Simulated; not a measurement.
Relaxation of cyclo-(Cl2SnNMe)2 (C2H6Cl4N2Sn2) with RKS r2SCAN-D4/def2-SVP.

```sh
$ dft run in.yaml --threads 2 --pin off --events-out ev --progress --plain --max-ram 32768MiB --backend cuda --devices 0, --max-vram 18GiB
```

```yaml
crystal:
  periodic: [false, false, false]
  atoms:
    - {symbol: Sn, position_ang: [0.121840, 0.421350, 1.515880]}
    - {symbol: Cl, position_ang: [1.409470, -1.165100, 2.665840]}
    - {symbol: Cl, position_ang: [-0.592310, 2.113290, 2.875080]}
    - {symbol: N, position_ang: [-1.535670, -0.298400, 0.344560]}
    - {symbol: C, position_ang: [-2.087690, -1.600090, 0.547810]}
    - {symbol: Sn, position_ang: [-0.509830, 0.217980, -1.477170]}
    - {symbol: Cl, position_ang: [-1.752330, 1.742360, -2.639700]}
    - {symbol: Cl, position_ang: [0.241390, -1.540530, -2.833930]}
    - {symbol: N, position_ang: [0.955370, 1.254060, -0.286620]}
    - {symbol: C, position_ang: [2.352020, 1.163390, -0.573850]}
    - {symbol: H, position_ang: [-1.371010, -2.421840, 0.447250]}
    - {symbol: H, position_ang: [-2.517770, -1.636850, 1.551920]}
    - {symbol: H, position_ang: [-2.889940, -1.749080, -0.179360]}
    - {symbol: H, position_ang: [2.529820, 1.609020, -1.555920]}
    - {symbol: H, position_ang: [2.893800, 1.746130, 0.175500]}
    - {symbol: H, position_ang: [2.752850, 0.144320, -0.577290]}
basis:
  gaussian: {orbitals: def2-SVP}
hamiltonian: {xc: r2scan, dispersion: d4}
scf: {lower_state_search: "off"}
output: {orbitals: {seedname: orbitals}}
relax: {f_tol: 0.03, max_steps: 70}
```

It took 28 s on 2 threads of AMD EPYC 7R13 on a shared host and a share (18 GiB) of an NVIDIA H100 80GB HBM3, peak host memory 0.88 GiB.

Positions (Å) and forces (eV/Å) at steps 1, 2, 3, 4, 5, 6, 7, 9 of 9:

```xyz
16
step=1 energy=-66888.4135 eV
Sn    0.122    0.421    1.516   -0.321   -0.308   -2.025
Cl    1.409   -1.165    2.666    0.092   -0.089    0.149
Cl   -0.592    2.113    2.875   -0.184    0.571    0.683
N    -1.536   -0.298    0.345    1.769    1.495   -0.476
C    -2.088   -1.600    0.548   -0.028   -0.193    0.022
Sn   -0.510    0.218   -1.477    0.533   -0.036    2.006
Cl   -1.752    1.742   -2.640   -0.461    0.487   -0.622
Cl    0.241   -1.541   -2.834    0.027   -0.109   -0.159
N     0.955    1.254   -0.287   -2.110   -0.922    0.503
C     2.352    1.163   -0.574    0.177   -0.064   -0.030
H    -1.371   -2.422    0.447    0.112   -0.462    0.006
H    -2.518   -1.637    1.552   -0.287   -0.214    0.292
H    -2.890   -1.749   -0.179   -0.375   -0.241   -0.121
H     2.530    1.609   -1.556    0.305    0.179   -0.292
H     2.894    1.746    0.175    0.394    0.212    0.118
H     2.753    0.144   -0.577    0.357   -0.307   -0.053
16
step=2 energy=-66888.7659 eV
Sn    0.114    0.419    1.481   -0.026    0.104    0.156
Cl    1.403   -1.146    2.692   -0.072    0.086   -0.067
Cl   -0.550    2.094    2.994    0.089   -0.186   -0.107
N    -1.442   -0.314    0.325    0.407    0.094   -0.089
C    -2.094   -1.594    0.549   -0.170   -0.081    0.042
Sn   -0.502    0.221   -1.443   -0.090    0.084   -0.144
Cl   -1.762    1.707   -2.763    0.129   -0.174    0.086
Cl    0.225   -1.525   -2.858   -0.039    0.096    0.079
N     0.927    1.162   -0.275   -0.262   -0.323    0.075
C     2.349    1.172   -0.574    0.145    0.115   -0.042
H    -1.446   -2.490    0.471    0.038    0.108   -0.015
H    -2.550   -1.605    1.552   -0.064   -0.020    0.052
H    -2.917   -1.719   -0.171   -0.082   -0.028   -0.021
H     2.518    1.654   -1.550    0.043    0.051   -0.048
H     2.878    1.783    0.174    0.065    0.058    0.023
H     2.847    0.181   -0.604   -0.112    0.016    0.023
16
step=3 energy=-66888.8108 eV
Sn    0.164    0.344    1.495   -0.058    0.068   -0.064
Cl    1.447   -1.211    2.711   -0.020    0.016   -0.036
Cl   -0.467    1.985    3.051    0.050   -0.119   -0.097
N    -1.360   -0.364    0.312   -0.349   -0.602    0.115
C    -2.173   -1.564    0.564    0.102    0.102   -0.025
Sn   -0.460    0.143   -1.466   -0.032    0.079    0.072
Cl   -1.707    1.589   -2.834    0.088   -0.107    0.083
Cl    0.262   -1.593   -2.883   -0.003    0.022    0.039
N     0.934    1.066   -0.270    0.689    0.044   -0.149
C     2.359    1.257   -0.582   -0.138   -0.047    0.027
H    -1.616   -2.530    0.511   -0.094    0.327   -0.002
H    -2.643   -1.507    1.564    0.072    0.042   -0.079
H    -3.007   -1.622   -0.160    0.093    0.048    0.035
H     2.474    1.783   -1.549   -0.068   -0.052    0.081
H     2.835    1.907    0.176   -0.085   -0.057   -0.034
H     2.958    0.317   -0.640   -0.245    0.234    0.036
16
step=4 energy=-66888.8307 eV
Sn    0.207    0.265    1.467    0.045    0.026    0.240
Cl    1.487   -1.292    2.676    0.022   -0.037   -0.001
Cl   -0.408    1.886    3.038    0.000    0.006    0.011
N    -1.332   -0.438    0.311   -0.321   -0.449    0.098
C    -2.268   -1.547    0.583    0.335    0.148   -0.078
Sn   -0.408    0.067   -1.447   -0.057   -0.006   -0.239
Cl   -1.645    1.489   -2.833   -0.005    0.004   -0.011
Cl    0.316   -1.668   -2.857    0.022   -0.037   -0.004
N     0.987    1.008   -0.277    0.540    0.086   -0.120
C     2.387    1.351   -0.595   -0.283   -0.236    0.070
H    -1.794   -2.558    0.551   -0.141    0.354    0.006
H    -2.735   -1.423    1.580    0.129    0.036   -0.133
H    -3.100   -1.539   -0.148    0.168    0.048    0.062
H     2.441    1.906   -1.552   -0.085   -0.110    0.130
H     2.803    2.028    0.176   -0.122   -0.120   -0.064
H     3.063    0.465   -0.674   -0.248    0.288    0.033
16
step=5 energy=-66888.8060 eV rejected
Sn    0.231    0.234    1.483    0.200   -0.385   -0.137
Cl    1.521   -1.390    2.592   -0.012    0.050    0.067
Cl   -0.334    1.803    3.122   -0.031    0.045   -0.020
N    -1.237   -0.559    0.300    0.422    0.553   -0.130
C    -2.282   -1.493    0.583   -0.941   -0.140    0.191
Sn   -0.394    0.035   -1.467    0.255   -0.375    0.091
Cl   -1.611    1.393   -2.931   -0.024    0.047    0.027
Cl    0.389   -1.752   -2.779   -0.041    0.039   -0.064
N     1.050    0.867   -0.281   -0.675   -0.133    0.157
C     2.346    1.389   -0.590    0.552    0.792   -0.144
H    -1.988   -2.557    0.595    0.252   -0.057   -0.047
H    -2.750   -1.286    1.570    0.091    0.007   -0.171
H    -3.109   -1.405   -0.154    0.159    0.025    0.129
H     2.326    1.984   -1.527   -0.039   -0.092    0.164
H     2.691    2.095    0.196   -0.104   -0.120   -0.139
H     3.150    0.642   -0.711   -0.064   -0.257    0.027
16
step=6 energy=-66888.8740 eV
Sn    0.242    0.211    1.477   -0.006    0.019    0.007
Cl    1.525   -1.367    2.654    0.015   -0.016    0.019
Cl   -0.364    1.823    3.061    0.009   -0.013    0.005
N    -1.280   -0.482    0.301   -0.056   -0.059    0.010
C    -2.279   -1.497    0.584    0.071    0.021   -0.017
Sn   -0.378    0.012   -1.467   -0.012    0.014    0.004
Cl   -1.612    1.423   -2.868    0.008   -0.015   -0.005
Cl    0.366   -1.739   -2.847    0.005   -0.017   -0.019
N     1.001    0.941   -0.276    0.076    0.023   -0.019
C     2.348    1.384   -0.588   -0.051   -0.055    0.014
H    -1.886   -2.530    0.569   -0.004   -0.004    0.000
H    -2.730   -1.323    1.574   -0.034    0.010    0.034
H    -3.101   -1.440   -0.148   -0.042    0.010   -0.021
H     2.355    1.952   -1.532    0.002    0.037   -0.033
H     2.714    2.070    0.192    0.015    0.041    0.022
H     3.080    0.561   -0.684    0.005    0.002   -0.002
16
step=7 energy=-66888.8774 eV
Sn    0.259    0.185    1.479    0.002   -0.006   -0.007
Cl    1.543   -1.390    2.664   -0.008    0.008   -0.012
Cl   -0.341    1.791    3.072    0.003   -0.004   -0.001
N    -1.264   -0.506    0.301   -0.012   -0.003    0.008
C    -2.297   -1.483    0.585   -0.001   -0.015    0.000
Sn   -0.362   -0.014   -1.468    0.003   -0.005    0.004
Cl   -1.595    1.390   -2.878    0.002   -0.003   -0.001
Cl    0.379   -1.764   -2.855   -0.002    0.007    0.010
N     1.015    0.916   -0.276    0.009    0.011   -0.001
C     2.343    1.406   -0.590    0.014   -0.006   -0.002
H    -1.937   -2.528    0.579   -0.014   -0.008    0.003
H    -2.752   -1.290    1.572    0.012    0.013   -0.001
H    -3.116   -1.405   -0.151    0.011    0.012   -0.005
H     2.331    1.982   -1.531   -0.016   -0.004    0.002
H     2.694    2.102    0.192   -0.016   -0.005    0.006
H     3.101    0.607   -0.694    0.013    0.008   -0.003
16
step=9 energy=-66888.8790 eV
Sn    0.278    0.154    1.477   -0.003   -0.001   -0.015
Cl    1.563   -1.425    2.654    0.000   -0.001    0.000
Cl   -0.317    1.755    3.077   -0.001    0.001    0.000
N    -1.243   -0.536    0.299    0.020    0.013   -0.005
C    -2.317   -1.465    0.588   -0.016   -0.013    0.004
Sn   -0.344   -0.045   -1.470    0.004    0.001    0.015
Cl   -1.575    1.351   -2.888   -0.001    0.001    0.000
Cl    0.401   -1.798   -2.850    0.000    0.000    0.000
N     1.032    0.884   -0.277   -0.020   -0.012    0.005
C     2.337    1.432   -0.590    0.019    0.009   -0.005
H    -2.004   -2.527    0.594   -0.001    0.009   -0.001
H    -2.766   -1.242    1.571    0.008    0.001   -0.004
H    -3.129   -1.358   -0.152    0.008    0.000    0.001
H     2.295    2.016   -1.525   -0.004   -0.007    0.004
H     2.658    2.135    0.198   -0.005   -0.007   -0.001
H     3.130    0.668   -0.705   -0.007    0.005    0.001
```

In the def2 sets Sn takes a core potential; there is no spin–orbit coupling.
